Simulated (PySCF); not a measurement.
Input for PySCF:
```python
from pyscf import gto, scf, dft

mol = gto.Mole()
mol.atom = '''
    As   -0.988186    0.085698   -1.072950
    As    0.663388    1.292591    0.155566
    As    0.992287   -1.019895   -0.332051
    As   -0.667489   -0.358394    1.249436
'''
mol.basis = 'sto-3g'
mol.charge = 1
mol.spin = 1
mol.verbose = 4
mol.build()

mf = dft.UKS(mol)
mf.xc = 'b3lyp'
mf.kernel()
mf.analyze()
```

Problem. Give the number of basis functions at the level PySCF with B3LYP/STO-3G.

Solution. 72

Problem. Estimate the nuclear repulsion energy that B3LYP/STO-3G returns for this input.

Solution. 1449.0691 Eh

Problem. Estimate the total energy that B3LYP/STO-3G returns for this input.

Solution. -8842.167409 Ha

Problem. Estimate the <S^2> that B3LYP/STO-3G returns for this input.

Solution. 0.753

Problem. What is the computed HOMO energy (B3LYP/STO-3G)?

Solution. -11.20 eV

These values belong to the state on which the SCF converged, which isn't shown to be the lowest.
